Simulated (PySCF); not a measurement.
Ga(H)2(PH2) (GaH₄P), SMILES [GaH2][PH2]. Heavy atoms are numbered as in [GaH2:1][PH2:4]. Hydrogens are named by the atom that carries them.

Coordinates come from a r2SCAN-D4/def2-TZVP optimisation.

Method: PySCF with CAM-B3LYP/def2-TZVPD.

Mulliken values depend strongly on the basis, most of all with diffuse functions as here. ESP charges are fitted to the potential on shells at 1.4 to 2.0 van der Waals radii. Atomic charges (e), one atom of each kind:

```csv
atom,IAO,meta-Löwdin,ESP fit,Mulliken
Ga1 (GaH2),0.41,0.26,0.58,0.39
H on Ga1,-0.14,-0.07,-0.20,-0.14
P4 (PH2),-0.11,-0.14,-0.29,-0.20
H on P4,-0.01,0.02,0.06,0.05
```
